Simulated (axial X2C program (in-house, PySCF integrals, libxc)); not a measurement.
## Ω levels of CmF²⁺ from open-shell CI on f6 s1

Calculated with an in-house all-electron X2C program for linear molecules (integrals from PySCF): two-component X2C with atomic mean-field Coulomb and Gaunt terms, basis Cm dyall-v3z, F dyall-v3z (cores contracted in-house). Orbitals come from Hartree–Fock averaged over the configuration Cm f6 s1; CI then distributes these electrons over the f, s shells of Cm.

R = 1.858 Å (near the minimum of the configuration average).

Active spinors (ω > 0):

```tsv
shell	ω	ε (eV)	character
f	5/2	-22.76	100% Cm f
f	3/2	-22.66	99% Cm f
f	1/2	-22.35	95% Cm f
f	7/2	-21.49	100% Cm f
f	5/2	-21.44	100% Cm f
f	3/2	-21.22	98% Cm f
f	1/2	-20.98	94% Cm f
s	1/2	-16.01	74% Cm s, 22% Cm d
```

Lowest levels of this model:

```csv
Ω,energy (cm⁻¹),g∥,configuration
7/2,0,13.80,100% f7
5/2,50,9.86,100% f7
3/2,87,5.91,100% f7
1/2,106,1.97,100% f7
```

g∥ is the magnitude of 2⟨Lz + ge Sz⟩ for the +Ω component.

Question: From Ω and g∥ of the lowest level, whose 2⟨Lz + ge Sz⟩ is positive, find ⟨Sz⟩ and ⟨Lz⟩ (ge = 2.0023).

Answer: Ω = ⟨Lz⟩ + ⟨Sz⟩ = 7/2 and ⟨Lz⟩ + ge⟨Sz⟩ = 6.900, so ⟨Sz⟩ = 3.39 and ⟨Lz⟩ = 0.11.

Occupations of the active spinors in the lowest level by ω, shell by shell in order of energy: -7/2: 0.00; -5/2: 0.92 0.08; -3/2: 0.88 0.12; -1/2: 0.79 0.21 0.00; 1/2: 0.49 0.51 0.00; 3/2: 0.35 0.65; 5/2: 0.23 0.77; 7/2: 1.00. The leading determinant has weight 0.16 among 789.

This point took 3.1 s on 1 thread of Intel(R) Xeon(R) Platinum 8259CL CPU @ 2.50GHz (Skylake/Cascade Lake) (shared host).

There is no dynamic correlation: spin–orbit spacings and, for f shells, spacings inside one term are the most reliable numbers, splittings between terms come out too wide, and energies between configurations are not reliable, so the lowest level need not be the ground state of the molecule. The lowest levels belong to f7, not to the averaged configuration, so orbitals and distance suit them less well. At most 4 roots were kept for each Ω > 0 (twice that for Ω = 0) within 2.2 eV of the lowest, so higher up levels can be missing between those listed; levels with Ω > 0 are doubly degenerate and listed once, Ω = 0 levels singly.
